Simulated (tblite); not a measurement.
Q: Write Cartesian coordinates for `N#CC#Cc1cc[nH]c1` as optimised with GFN2-xTB.

A: 
```
atom  x, y, z in Å
N1     5.0362   -0.8386    0.0994
C2     3.9006   -0.6496    0.0786
C3     2.5630   -0.4259    0.0563
C4     1.3665   -0.2224    0.0489
C5    -0.0091    0.0050    0.0112
C6    -0.8518   -0.1151   -1.1287
C7    -2.1150    0.1956   -0.7205
N8    -2.0799    0.4971    0.6069
C9    -0.8140    0.3875    1.0675
H10   -0.5382   -0.3978   -2.1132
H11   -3.0310    0.2243   -1.2760
H12   -2.8769    0.7612    1.1621
H13   -0.5548    0.5792    2.0897
```

Orientation and origin are arbitrary. Atoms count from 1 in this order. The 9 heavy atoms lie in one plane (0.000 Å rms). The 3 C–N bonds span 1.151 Å (N1≡C2, drawn triple) to 1.362 Å (C7–N8, aromatic), a spread of 0.211 Å. The 6 C–C bonds span 1.214 Å (C3≡C4, drawn triple) to 1.423 Å (C5–C6, aromatic), a spread of 0.209 Å. N8 (pyrrole-type nitrogen) is planar (angles 125.1°, 125.1° and 109.8°, sum 360.0°, 0.00 Å off the plane of its three neighbours).

Bonds between heavy atoms (Å): N1≡C2 1.151, C2–C3 1.356, C3≡C4 1.214, C4–C5 1.395, C5–C6 1.423, C6–C7 1.363, C7–N8 1.362, N8–C9 1.352, C5–C9 1.382.

Structure optimised with GFN2-xTB, isolated species.

Point group: Cs (tolerance 0.08 Å). Its GFN2-xTB frequencies are all real (lowest 72 cm⁻¹).

The numbers are calculated, not measured.

Wall time of the runs with 13 atoms in the input: GFN2-xTB geometry optimisation, 0.35 s; GFN2-xTB harmonic vibrations run, 0.58 s. They ran on one thread of Arm Neoverse N1. Each time covers all that its run computed. The hosts were shared with other jobs.
